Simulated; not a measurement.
Reactions of CH5FSi, SMILES `C[SiH2]F`.

Computed with an electronic-structure code on PBE0-D4/def2-TZVP structures; ΔE is electronic, products minus reactants. CCSD(T)/CBS adds triple-zeta CCSD(T) − MP2 to the extrapolated MP2 energy (def2 sets, frozen cores). This one scheme is used for every species. DFT in def2-TZVPP. def2 core potentials past Kr. For Sn outer-core shells are correlated without core-valence functions, which leaves a few kJ/mol of doubt a bond. Each species was taken in one conformer, which may not be the lowest.

| reaction | CCSD(T)/CBS(def2) (kJ/mol) |
| --- | --- |
| `C[SiH2]F` + `BB` → `BB[SiH2]F` + CH₄ | 6 |
| `C[SiH2]F` + `C=C[SiH](N)CC` → `CC[SiH](C)F` + `C=C[SiH2]N` | -3 |
| `C[SiH2]F` + `N[SiH2]S` → `N[SiH2]S[SiH2]F` + CH₄ | ? |
| `C[SiH2]F` + `N[SiH3]` → `F[SiH2]N[SiH3]` + CH₄ | -82 |
| `C[SiH2]F` + `FC[CH](F)[SnH3]` → `F[SiH2][CH](F)[SnH3]` + `CCF` | 24 |

**Question.** Fill in the missing values. (Best estimate.)

**Answer.** The program gave: `C[SiH2]F` + `N[SiH2]S` → `N[SiH2]S[SiH2]F` + CH₄: -75.6 kJ/mol.

Largest T1 diagnostic: 0.014, for `BB[SiH2]F`.

Wall-clock times of runs on species here: PBE0-D4/def2-TZVP vibrational analysis (10 runs), 1.7 s to 5.3 min each. They ran on 2 to 4 threads of various AMD EPYC and Arm Neoverse processors (where recorded), plus one NVIDIA H100 GPU for one of the runs. Some shared hosts and GPUs; development build.
